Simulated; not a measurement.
The numbers below are computed, except where a source is named.
Neutral roentgenium, 111 electrons, occupied as [Rn] 5f14 6d10 7s1 (a chosen configuration; the ground configuration is not known). Level of theory: non-relativistic Kohn-Sham, PBE, spin-polarised, spherical densities, point nucleus; open shells are filled with parallel spins first (spin-orbit coupling, left out, can overturn this in heavy ions); relativity is left out, which matters for an element this heavy (a radial shooting solver on a logarithmic mesh with Libxc functionals).

Local quantities along the radius. ELF = 1/(1 + alpha^2) is the electron localisation function; alpha = (tau - tau_W)/tau_unif compares the Pauli kinetic energy density with that of the uniform gas (summed over spins); -r V(r) is the screened charge that the Kohn-Sham potential of spin up presents (atomic units); s = |grad rho|/(2 (3 pi^2)^(1/3) rho^(4/3)) is the reduced gradient; r v_xc is r times the local exchange-correlation potential of spin up (hartree bohr).

r (bohr),ELF,alpha,-r V(r),s,r v_xc
0.0005292,0.999,0.02453,110.6,0.3740,-0.08513
0.0007346,0.999,0.02608,110.5,0.3797,-0.1037
0.001012,0.999,0.02832,110.3,0.3874,-0.1278
0.001404,0.999,0.03185,110.0,0.3986,-0.1602
0.001934,0.999,0.03733,109.6,0.4141,-0.2009
0.002685,0.998,0.04678,109.0,0.4367,-0.2529
0.003697,0.996,0.06343,108.2,0.4682,-0.3133
0.005132,0.991,0.09750,107.2,0.5143,-0.3820
0.007068,0.971,0.1721,105.8,0.5758,-0.4487
0.009811,0.882,0.3652,103.8,0.6476,-0.5052
0.01351,0.595,0.8245,101.4,0.6659,-0.5409
0.01861,0.345,1.378,98.28,0.4986,-0.5710
0.02583,0.464,1.075,94.23,0.2784,-0.6889
0.03557,0.686,0.6772,89.30,0.3002,-0.8558
0.04938,0.599,0.8180,83.08,0.4061,-0.9403
0.068,0.395,1.238,75.84,0.3125,-0.9778
0.0944,0.596,0.8226,67.40,0.2303,-1.189
0.13,0.566,0.8764,58.24,0.3735,-1.269
0.1805,0.394,1.239,48.28,0.2176,-1.289
0.2485,0.702,0.6515,38.72,0.2932,-1.545
0.345,0.357,1.341,29.47,0.5431,-1.308
0.4751,0.524,0.9522,21.40,0.1475,-1.442
0.6595,0.655,0.7250,14.23,0.4368,-1.546
0.9083,0.333,1.416,8.907,0.5102,-1.273
1.261,0.626,0.7737,5.217,0.4299,-1.318
1.736,0.597,0.8217,2.855,0.7069,-1.194
2.41,0.310,1.491,1.551,1.074,-0.9576
3.319,0.200,1.999,0.9557,1.507,-0.7702
4.608,0.267,1.656,0.6129,2.340,-0.5704
6.346,0.433,1.145,0.4502,4.425,-0.4439
8.809,0.520,0.9604,0.3042,11.93,-0.3038
12.13,0.355,1.347,0.1151,46.51,-0.1151

On this mesh the ELF has minima near r = 0.019, 0.068, 0.18, 0.40, 0.91, 3.3 bohr, which separate the shells, and maxima near 0.042 (0.69), 0.11 (0.65), 0.25 (0.70), 0.56 (0.71), 1.5 (0.67).

Self-consistent cycle (total energy in hartree, residual of the potential): 1: -40079.94071, 6e+00; 2: -40081.08585, 4e+00; 3: -40081.53894, 5e-01; 4: -40081.56878, 2e-01; 5: -40081.57234, 3e-02; 6: -40081.57247, 3e-02; 7: -40081.57279, 3e-03; 8: -40081.57280, 2e-04; 9: -40081.57280, 8e-05; 10: -40081.57280, 3e-06; 11: -40081.57280, 4e-07; 12: -40081.57280, 4e-08; 13: -40081.57280, 7e-09.

The run behind this took 0.3 s of wall time on one thread (processor not recorded).
